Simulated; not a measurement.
Values are calculated unless marked as measured or tabulated.
All-electron atom: Ta I in [Xe] 4f14 5d3 6s2. Level of theory: non-relativistic Kohn-Sham, exchange-only r2SCAN, spin-polarised, spherical densities, point nucleus; open shells are filled with parallel spins first (spin-orbit coupling, left out, can overturn this in heavy ions); meta-GGA in the generalised Kohn-Sham scheme; relativity is left out, which matters for an element this heavy (a radial shooting solver on a logarithmic mesh with Libxc functionals).

Unscreened Slater integrals over Kohn-Sham orbitals (eV). They are taken over the spin-up orbitals.

integral     value
F0(6s,6s)   6.8994
F0(6s,5d)   8.1751
G2(6s,5d)   1.9841
F0(6s,4f)   9.1360
G3(6s,4f)  0.21937
F0(6s,5p)   8.6975
G1(6s,5p)  0.54050
F0(5d,5d)   11.886
F2(5d,5d)   5.9554
F4(5d,5d)   3.8580
F0(5d,4f)   15.783
F2(5d,4f)   3.3054
F4(5d,4f)   1.5068
G1(5d,4f)   1.2477
G3(5d,4f)   1.0711
G5(5d,4f)  0.82991
F0(5d,5p)   14.096
F2(5d,5p)   6.6662
G1(5d,5p)   7.9266
G3(5d,5p)   4.8417
F0(4f,4f)   40.606
F2(4f,4f)   19.582
F4(4f,4f)   12.346
F6(4f,4f)   8.9003
F0(4f,5p)   22.383
F2(4f,5p)   6.7479
G2(4f,5p)   2.8415
G4(4f,5p)   2.3012
F0(5p,5p)   18.134
F2(5p,5p)   9.7749

Derived for the open shells (J is the average intra-shell exchange parameter used in DFT+U). 5d: Racah B = F2/49 - 5 F4/441 = 0.07780 eV, C = 35 F4/441 = 0.3062 eV, C/B = 3.94, F4/F2 = 0.648, J = (F2 + F4)/14 = 0.7010 eV.

Run time: the run behind this took 0.24 s of wall time on one thread of Intel Xeon Platinum 8375C. The host was shared with other jobs, which can slow a run.
